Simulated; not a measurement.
The numbers below are computed, except where a source is named.
Rn IV, 83 electrons, occupied as [Hg] 6p3 (the NIST ground configuration).

Level of theory: scalar-relativistic Kohn-Sham, r2SCAN, spin-unpolarised, spherical densities, finite nucleus; meta-GGA in the generalised Kohn-Sham scheme; Fermi nuclear charge, rms radius 5.6915 fm (a radial shooting solver on a logarithmic mesh with Libxc functionals).

Energy parts (hartree):
total: -23547.9054
kinetic: 26985.1555
electron-nucleus: -58968.3619
Hartree: 8854.3406
exchange-correlation: -419.0395

Orbitals (lengths in bohr, moments of r in powers of bohr):
orbital  occ.  eigenvalue (hartree)      <r^2>
1s          2             -3627.192  0.0003154
2s          2             -662.6845   0.004752
2p          6             -562.1818   0.004120
3s          2             -163.8871    0.03043
3p          6             -135.3542    0.03193
3d         10             -107.9126    0.02653
4s          2             -40.24304     0.1434
4p          6             -30.86333     0.1650
4d         10             -20.49221     0.1830
4f         14              -9.20935     0.1963
5s          2              -8.69211     0.6647
5p          6              -5.95689     0.8525
5d         10              -2.88641      1.306
6s          2              -1.89409      3.559
6p          3              -1.27768      5.183

The highest occupied level is 6p at -34.768 eV. The electron density at the nucleus is 4.092e+06 e/bohr^3 (large components only). Summed over all electrons, <r^2> = 48.58 bohr^2, which gives a Langevin (diamagnetic) susceptibility term of -38.5 x 10^-6 cm^3/mol. The density falls to 0.001 e/bohr^3 at r = 3.77 bohr.

The calculation behind this took 0.2 s on one thread (processor not recorded).
